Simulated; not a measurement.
BBrFH$_{3}$OSi, SMILES `OB(F)[SiH2]Br`. Charge 0, multiplicity 1.

```xyz
8

O    -1.8084    0.6655   -0.0512
B    -0.9771   -0.3305   -0.3946
F    -1.4934   -1.3580   -1.0566
Si    1.0060   -0.3007    0.0654
Br    1.3196    1.6318    1.1638
H    -1.3647    1.3762    0.4261
H     1.4246   -1.3990    0.9704
H     1.8934   -0.2851   -1.1233
```

Q: List the harmonic frequencies (cm⁻¹, unscaled) at PBE0-D4/def2-TZVP. (Best estimate.)

A: Computed: 53, 94, 244, 338, 374, 426, 588, 605, 645, 687, 789, 932, 1010, 1278, 1436, 2234, 2244, 3821.

Q: Is this a minimum?

A: Yes, all 18 modes are real.

Q: Give the ideal-gas thermochemistry at 298.15 K and 1 bar (rigid rotor, harmonic oscillator; point group Cs, symmetry number 1).

A: Zero-point energy 106.5 kJ/mol; H(298) − E = 126.4 kJ/mol; entropy 354.8 J/(mol·K), of which translation 171.9, rotation 118.9, vibration 64.0; G(298) − E = 20.6 kJ/mol. Modes under 100 cm⁻¹ are hindered rotations or soft bends, so the harmonic entropy is rough.

Q: And at 400, 500, 600, 800 and 1000 K?

A: 
```csv
T (K),H − E (kJ/mol),S (J/mol/K),G − E (kJ/mol)
400,137.4,386.4,-17.2
500,149.6,413.5,-57.2
600,162.7,437.4,-99.7
800,191.1,478.2,-191.4
1000,221.5,512.0,-290.5
```

Q: Rotational constants (cm⁻¹)?

A: 0.1873, 0.03655, 0.03091.

Wall times of runs on this molecule (8 atoms): PBE0-D4/def2-TZVP relaxation, 28 s; PBE0-D4/def2-TZVP vibrational analysis, 2.6 min. They ran on 4 threads of Intel Xeon Platinum 8488C (where recorded). Some hosts were shared, so the times are rough. The program was a development build.
